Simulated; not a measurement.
All-electron atom: Nd+ in [Xe] 4f4 6s1. Calculated with a radial shooting solver on a logarithmic mesh with Libxc functionals: scalar-relativistic Kohn-Sham, TASK exchange with Perdew-Wang LDA correlation, spin-polarised, spherical densities, finite nucleus; open shells are filled with parallel spins first (spin-orbit coupling, left out, can overturn this in heavy ions); meta-GGA in the generalised Kohn-Sham scheme; Fermi nuclear charge, rms radius 4.9123 fm.

Normalised radial functions P(r) = r R(r), r in bohr:

r	5s up	4f up
0.0008379	0.0322	0.0000
0.0009755	0.0366	0.0000
0.001136	0.0415	0.0000
0.001322	0.0470	0.0000
0.001551	0.0535	0.0000
0.001806	0.0603	0.0000
0.002103	0.0678	0.0000
0.002448	0.0759	0.0000
0.00285	0.0847	0.0000
0.003317	0.0940	0.0000
0.003893	0.1043	0.0000
0.004532	0.1143	0.0000
0.005276	0.1242	0.0000
0.006142	0.1336	0.0000
0.00715	0.1420	0.0000
0.008324	0.1487	0.0000
0.009769	0.1528	0.0000
0.01137	0.1529	0.0000
0.01324	0.1480	0.0001
0.01541	0.1368	0.0001
0.01794	0.1180	0.0002
0.02089	0.0905	0.0003
0.02432	0.0536	0.0005
0.02854	0.0051	0.0009
0.03322	-0.0487	0.0015
0.03867	-0.1067	0.0025
0.04502	-0.1634	0.0042
0.05241	-0.2112	0.0069
0.06102	-0.2408	0.0113
0.07161	-0.2412	0.0187
0.08336	-0.2039	0.0296
0.09705	-0.1262	0.0460
0.113	-0.0128	0.0699
0.1315	0.1212	0.1041
0.1531	0.2495	0.1511
0.1797	0.3410	0.2171
0.2092	0.3515	0.2971
0.2435	0.2666	0.3936
0.2835	0.0905	0.5036
0.33	-0.1409	0.6208
0.3842	-0.3658	0.7379
0.4509	-0.5137	0.8483
0.5249	-0.5064	0.9274
0.6111	-0.3340	0.9701
0.7114	-0.0289	0.9711
0.8281	0.3332	0.9319
0.9641	0.6634	0.8602
1.122	0.8902	0.7669
1.317	0.9751	0.6555
1.533	0.9134	0.5452
1.785	0.7531	0.4370
2.078	0.5502	0.3370
2.419	0.3554	0.2497
2.816	0.2002	0.1782
3.305	0.0940	0.1205
3.848	0.0420	0.0820
4.479	0.0173	0.0549
5.214	0.0058	0.0344
6.07	0.0016	0.0197
7.067	0.0003	0.0101
8.293	0.0000	0.0044
9.655	0.0000	0.0017
11.24	0.0000	0.0005
13.08	0.0000	0.0001

5s up: eigenvalue -50.126 eV, 4 radial nodes at r = 0.0290, 0.115, 0.302, 0.720 bohr, <r> = 1.47 bohr, 90 % of the charge inside 2.12 bohr. 4f up: eigenvalue -8.220 eV, 0 radial nodes, <r> = 1.06 bohr, 90 % of the charge inside 1.85 bohr.

Empty levels of this run are not shown, since the potential may be unsettled where no density lies.

Time and hardware: the run behind this took 0.38 s of wall time on one thread (processor not recorded).
